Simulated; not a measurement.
Reactions of C2H7BO (`BCCO`).

Calculated with an electronic-structure code (gas phase, PBE0-D4/def2-TZVP geometries, no zero-point term in ΔE). CCSD(T)/CBS is the MP2 limit (def2-TZVPP, def2-QZVPP) plus CCSD(T) − MP2 in def2-TZVPP, frozen cores. This one scheme is used for every species, atoms too. Functionals use def2-TZVPP. Open shells (•) are unrestricted, without spin–orbit coupling. Spin–orbit coupling would lower the free atoms: a little for B, C, O. Bonds to Br, Ga, Ge are less sure, by a few kJ/mol each and by 10 to 20 or more in all where they break to atoms, as the def2 sets lack core-valence functions. Scalar relativity is left out up to krypton. Each species was taken in one conformer, which may not be the lowest.

```csv
reaction,PBE0-D4 (kJ/mol)
`BCCO` + `CBCl` → `BCBCl` + ethanol,-16
`BCCO` + BH₃ → `BCB` + CH₃OH,-63
`BCCO` + `CBCOC` → `BCBC` + `COCCO`,-36
`BCCO` + HBr → `BCCBr` + H₂O,-34
`BCCO` → `CBOC`,-190
`BCCO` + `[SH][GeH3]` → `OC[S][GeH3]` + `BC`,3
`BCCO` → B• + 2 C• + 7 H• + O•,4113
`BCCO` + `[SH][GaH][Cl]` → `B[S][GaH][Cl]` + ethanol,-88
`BCCO` + `N[SiH3]` → `OCCN[SiH3]` + BH₃,77
```

Question: Give the CCSD(T)/CBS values in the same order. (An estimate is asked.)

Answer: Computed: -16, -58, -38, -42, -190, 5, 4094, -87, 74 kJ/mol.

Largest T1 diagnostic: 0.014, for B•.

Wall times of runs on species here (2 to 14 atoms): PBE0-D4/def2-TZVPP single point (21 runs), 0.2 to 5.5 s each; PBE0-D4/def2-TZVP vibrational analysis (17 runs), 0.8 s to 3.7 min each. They ran on 2 to 4 threads of various AMD EPYC, Arm Neoverse and Intel Xeon processors (where recorded). Some hosts were shared with other jobs. The program was a development build.
